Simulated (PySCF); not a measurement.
H$_{2}$Al$_{2}$F$_{4}$, singlet, geometry from GFN2-xTB (such geometries of metal compounds can be far from the true shape); PySCF with MP2/STO-3G.

The PySCF input:
```python
from pyscf import gto, scf, mp

mol = gto.Mole()
mol.atom = '''
    Al    1.26899936    0.00390037    0.00215817
    Al   -1.26899936   -0.00390037   -0.00215817
    H    -0.00373604    1.21325691    0.00411433
    F     2.02790463    0.00134015    1.44625611
    F     2.03278201    0.01114068   -1.43935016
    H     0.00373604   -1.21325691   -0.00411433
    F    -2.03278201   -0.01114068    1.43935016
    F    -2.02790463   -0.00134015   -1.44625611
'''
mol.basis = 'sto-3g'
mol.verbose = 4
mol.build()

mf = scf.RHF(mol)
mf.kernel()

pt = mp.MP2(mf, frozen=14)
pt.kernel()
print('E(MP2) = %.10f' % pt.e_tot)
```

Question: What does PySCF print? Leave out banner, timings and long lists.

Answer: 
```
PySCF version 2.14.0

[INPUT] verbose = 4
[INPUT] num. atoms = 8
[INPUT] num. electrons = 64
[INPUT] charge = 0
[INPUT] spin (= nelec alpha-beta = 2S) = 0
[INPUT] symmetry False subgroup None
[INPUT] Mole.unit = angstrom
[INPUT] Symbol           X                Y                Z      unit          X                Y                Z       unit  Magmom
[INPUT]  1 Al     1.268999360000   0.003900370000   0.002158170000 AA    2.398061242648   0.007370631084   0.004078350230 Bohr   0.0
[INPUT]  2 Al    -1.268999360000  -0.003900370000  -0.002158170000 AA   -2.398061242648  -0.007370631084  -0.004078350230 Bohr   0.0
[INPUT]  3 H     -0.003736040000   1.213256910000   0.004114330000 AA   -0.007060092390   2.292723278636   0.007774956886 Bohr   0.0
[INPUT]  4 F      2.027904630000   0.001340150000   1.446256110000 AA    3.832184357437   0.002532516466   2.733027953879 Bohr   0.0
[INPUT]  5 F      2.032782010000   0.011140680000  -1.439350160000 AA    3.841401269843   0.021052834041  -2.719977599749 Bohr   0.0
[INPUT]  6 H      0.003736040000  -1.213256910000  -0.004114330000 AA    0.007060092390  -2.292723278636  -0.007774956886 Bohr   0.0
[INPUT]  7 F     -2.032782010000  -0.011140680000   1.439350160000 AA   -3.841401269843  -0.021052834041   2.719977599749 Bohr   0.0
[INPUT]  8 F     -2.027904630000  -0.001340150000  -1.446256110000 AA   -3.832184357437  -0.002532516466  -2.733027953879 Bohr   0.0

nuclear repulsion = 353.489236397154
number of shells = 24
number of NR pGTOs = 120
number of NR cGTOs = 40
basis = sto-3g
ecp = {}

******** <class 'pyscf.scf.hf.RHF'> ********
method = RHF
initial guess = minao
damping factor = 0
level_shift factor = 0
DIIS = <class 'pyscf.scf.diis.CDIIS'>
diis_start_cycle = 1
diis_space = 8
diis_damp = 0
SCF conv_tol = 1e-09
SCF conv_tol_grad = None
SCF max_cycles = 50
direct_scf = True
direct_scf_tol = 1e-13
Set gradient conv threshold to 3.16228e-05
Initial guess from minao.
init E= -870.928406361121
  HOMO = -0.44949015328582  LUMO = -0.0498061226792976  gap/eV = 10.87596
cycle= 1 E= -871.284182439759  delta_E= -0.356  |g|= 0.66  |ddm|= 3.16
  HOMO = -0.299574941486182  LUMO = 0.253834406118832  gap/eV = 15.05904
cycle= 2 E= -871.489486939744  delta_E= -0.205  |g|= 0.149  |ddm|=  1.4
  HOMO = -0.358952562058059  LUMO = 0.311730191917675  gap/eV = 18.25021
cycle= 3 E= -871.498472271609  delta_E= -0.00899  |g|= 0.033  |ddm|= 0.239
  HOMO = -0.361272649273283  LUMO = 0.317454972665225  gap/eV = 18.46912
cycle= 4 E= -871.499304192266  delta_E= -0.000832  |g|= 0.00572  |ddm|= 0.0908
  HOMO = -0.361812569022446  LUMO = 0.317451542396875  gap/eV = 18.48372
cycle= 5 E= -871.499332301983  delta_E= -2.81e-05  |g|= 0.000809  |ddm|= 0.0178
  HOMO = -0.361877833986504  LUMO = 0.31758530525956  gap/eV = 18.48913
cycle= 6 E= -871.499332838225  delta_E= -5.36e-07  |g|= 8.33e-05  |ddm|= 0.00263
  HOMO = -0.361878538573959  LUMO = 0.317573521978763  gap/eV = 18.48883
cycle= 7 E= -871.499332842883  delta_E= -4.66e-09  |g|= 1.67e-05  |ddm|= 0.000211
  HOMO = -0.361878643208878  LUMO = 0.31757659378117  gap/eV = 18.48892
cycle= 8 E= -871.499332843131  delta_E= -2.49e-10  |g|= 4.49e-06  |ddm|= 5.42e-05
  HOMO = -0.361878612956497  LUMO = 0.317576475218029  gap/eV = 18.48891
Extra cycle  E= -871.499332843148  delta_E= -1.66e-11  |g|= 2.14e-06  |ddm|= 1.01e-05
converged SCF energy = -871.499332843148

******** <class 'pyscf.mp.mp2.RMP2'> ********
nocc = 18, nmo = 26
frozen orbitals 14
E(RMP2) = -871.617519567703  E_corr = -0.118186724555009
E(SCS-RMP2) = -871.623462655628  E_corr = -0.124129812480307
E_corr(same-spin) = -0.0204164503681194
E_corr(oppo-spin) = -0.0977702741868891
E(MP2) = -871.6175195677
```
